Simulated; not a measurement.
Reactions of C3H6OSSi, SMILES `C=C=C(O)[SiH2]S`.

Computed with an electronic-structure code on PBE0-D4/def2-TZVP structures; ΔE is electronic, products minus reactants. CBS: MP2 limit from def2 TZ/QZ plus the TZ coupled-cluster correction, frozen cores. This one scheme is used for every species. Functionals use def2-TZVPP. def2 core potentials past Kr. For Se, Sn outer-core shells are correlated without core-valence functions, which leaves a few kJ/mol of doubt a bond. Scalar relativity is left out up to krypton. One conformer a species, not always the lowest. Close contacts that the SMILES don't draw, and that count in the energies: S···Al 2.57 Å in `C=[C]([AlH2])[SiH2]S`.

```tsv
reaction	CCSD(T)/CBS(def2) (eV)
`C=C=C(O)[SiH2]S` + `OCS` → `SCO[SiH2]S` + `C=C=CO`	?
`C=C=C(O)[SiH2]S` + `C=[C]([AlH2])[SiH2]O` → `C=[C]([AlH2])[SiH2]S` + `C=C=C(O)[SiH2]O`	-0.20
`C=C=C(O)[SiH2]S` + `FC(F)[SiH3]` → `FC([SiH3])[SiH2]S` + `C=C=C(O)F`	0.33
`C=C=C(O)[SiH2]S` + `[CH3][SnH2][SiH2]O` → `[CH3][SnH2][SiH2]S` + `C=C=C(O)[SiH2]O`	?
`C=C=C(O)[SiH2]S` + `C[SeH]` → `S[SiH2]C[SeH]` + `C=C=CO`	0.08
`C=C=C(O)[SiH2]S` + `[NH2][AlH2]` → `[NH2][AlH][SiH2]S` + `C=C=CO`	0.04
`C=C=C(O)[SiH2]S` + `OBF` → `OB(F)[SiH2]S` + `C=C=CO`	0.35
```

Question: Fill in the missing values. (Estimate.)

Answer: Computed: `C=C=C(O)[SiH2]S` + `OCS` → `SCO[SiH2]S` + `C=C=CO`: -1.03 eV; `C=C=C(O)[SiH2]S` + `[CH3][SnH2][SiH2]O` → `[CH3][SnH2][SiH2]S` + `C=C=C(O)[SiH2]O`: -0.16 eV.

Largest T1 diagnostic: 0.013, for `OB(F)[SiH2]S`.

Wall-clock times of runs on species here (5 to 12 atoms): PBE0-D4/def2-TZVPP single point (18 runs), 1.2 to 5.5 s each; PBE0-D4/def2-TZVP relaxation (18 runs), 9.5 s to 2.9 min each; PBE0-D4/def2-TZVP vibrational analysis (10 runs), 33 s to 3.7 min each; CCSD(T)/def2-TZVPP single point (18 runs), 8 s to 4.5 min each. They ran on 2 to 4 threads of various AMD EPYC, Arm Neoverse and Intel Xeon processors (where recorded). Some hosts were shared with other jobs. The program was a development build.
